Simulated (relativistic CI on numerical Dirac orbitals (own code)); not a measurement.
# Energy levels of Ds¹⁹⁺

Computed by Dirac-Coulomb-Breit CI, separate exchange-only KLI orbitals for each configuration, model QED, unscaled Slater integrals (own radial code, finite nucleus).

Configuration list (outside the closed core [Xe] 4f14 5d10 6p6): 5f5 6s2, 5f7, 5f6 6s, 5f6 7s, 5f4 6s2 7s, 5f5 6s 7s, 5f3 6s2 7s2. Levels of other configurations are missing.

The lowest level is 5f5 6s2 4G°_5/2, with 36 % of that term; Hund's rules for 5f5 6s2 give 6H° with J = 5/2, of which the calculation keeps J, while another term leads.

| No. | Configuration | Term | J | E (eV) | % | Next component (%) | Landé g |
| --- | --- | --- | --- | --- | --- | --- | --- |
| 1 | 5f5 6s2 | 4G° | 5/2 | 0.0000 | 36 | 25 6H° | 0.684 |
| 2 | 5f5 6s2 | 6H° | 7/2 | 4.6450 | 51 | 33 4G° | 0.944 |
| 3 | 5f5 6s2 | 6H° | 5/2 | 5.3553 | 32 | 15 6F° | 0.928 |
| 4 | 5f5 6s2 | 6F° | 3/2 | 5.7220 | 38 | 35 4F° | 0.858 |
| 5 | 5f5 6s2 | 6F° | 1/2 | 6.4120 | 50 | 32 4D° | -0.212 |
| 6 | 5f5 6s2 | 6H° | 9/2 | 6.9787 | 43 | 15 4I° | 1.023 |
| 7 | 5f5 6s2 | 2L° | 15/2 | 7.3529 | 26 | 22 4M° | 0.999 |
| 8 | 5f5 6s2 | 4I° | 11/2 | 7.8589 | 23 | 23 6H° | 1.029 |
| 9 | 5f5 6s2 | 6F° | 7/2 | 8.2398 | 31 | 19 4F° | 1.154 |
| 10 | 5f5 6s2 | 4I° | 13/2 | 8.2645 | 22 | 19 4L° | 1.020 |
| 11 | 5f5 6s2 | 6F° | 9/2 | 9.5293 | 19 | 17 4G° | 1.157 |
| 12 | 5f5 6s2 | 6F° | 5/2 | 10.4561 | 25 | 21 4P° | 1.345 |
| 13 | 5f5 6s2 | 4G° | 11/2 | 10.8888 | 29 | 18 2H° | 1.185 |
| 14 | 5f5 6s2 | 4I° | 9/2 | 11.5831 | 30 | 19 6H° | 0.994 |
| 15 | 5f5 6s2 | 6H° | 5/2 | 11.6296 | 24 | 22 6F° | 0.919 |
| 16 | 5f5 6s2 | 4P° | 3/2 | 11.8383 | 27 | 24 6P° | 1.572 |
| 17 | 5f5 6s2 | 4F° | 3/2 | 12.1412 | 50 | 26 6F° | 0.817 |
| 18 | 5f5 6s2 | 4M° | 15/2 | 12.1629 | 34 | 30 4I° | 1.079 |
| 19 | 5f5 6s2 | 4K° | 11/2 | 12.2257 | 35 | 34 6H° | 1.030 |
| 20 | 5f5 6s2 | 6H° | 13/2 | 12.5182 | 37 | 35 4L° | 1.051 |
| 21 | 5f5 6s2 | 2P° | 1/2 | 12.6660 | 58 | 34 6F° | 0.289 |
| 22 | 5f5 6s2 | 4H° | 7/2 | 12.9684 | 30 | 26 2G° | 0.972 |
| 23 | 5f5 6s2 | 4M° | 17/2 | 13.1880 | 56 | 19 4L° | 1.017 |
| 24 | 5f5 6s2 | 4G° | 7/2 | 13.5769 | 40 | 14 6H° | 1.010 |
| 25 | 5f5 6s2 | 6F° | 9/2 | 14.1340 | 29 | 26 4I° | 1.051 |
| 26 | 5f5 6s2 | 2D° | 5/2 | 14.3012 | 23 | 20 2F° | 1.072 |
| 27 | 5f5 6s2 | 4H° | 9/2 | 14.3869 | 30 | 28 4G° | 1.040 |
| 28 | 5f5 6s2 | 4L° | 15/2 | 14.4273 | 51 | 23 4K° | 1.004 |
| 29 | 5f5 6s2 | 4M° | 19/2 | 14.6896 | 37 | 32 2N° | 1.039 |
| 30 | 5f5 6s2 | 4P° | 3/2 | 14.8329 | 33 | 16 2D° | 1.424 |

Energies count from the lowest computed level; ° marks odd parity.

The mean weight of the leading LS term, summed over parents, in these 30 levels is 35 %, and that of the leading jj configuration (from the same eigenvectors) 80 %, so jj coupling describes them better and the LS labels are nominal.

At this charge energies of transitions that change n are usually good to better than 1 %, and those within a shell (Δn = 0) to a few per cent. Terms inside the open d or f shell come out 10 to 20 % too wide with unscaled integrals.

LS names give the leading component of a level, which can be under half, so a name can repeat, a term be missing and a line seem to break the LS rules.

The calculation behind this took 2 s of wall time on one thread (processor not recorded).
